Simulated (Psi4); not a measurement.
H4O4Ti, singlet, at a GFN2-xTB geometry (such geometries of metal compounds can be far from the true shape).

Here is a job for Psi4.
```
memory 2 GB

molecule {
0 1
Ti    0.00000000    0.00000000   -0.00000000
O     1.24544225   -0.58253470   -1.05566096
H     2.18594291   -0.38412089   -1.04907072
O     0.70126705    0.27495552    1.56125498
H     0.42784937    0.88996160    2.24752262
O    -0.68322854    1.49335881   -0.55495166
H    -1.41360157    1.63536595   -1.16350913
O    -1.26348075   -1.18577963    0.04935764
H    -1.20019071   -2.14120665   -0.03494277
}

set {
  basis sto-3g
  stability_analysis check
  scf_type pk
}

energy('scf')
print_variables()
```

Question: Estimate the dipole moment that HF/STO-3G in Psi4 1.11 returns for this input.

Answer: 0.00 D

Question: What total energy does HF/STO-3G give?

Answer: -1137.808395 Ha

Question: Estimate the number of basis functions that HF/STO-3G returns for this input.

Answer: 42
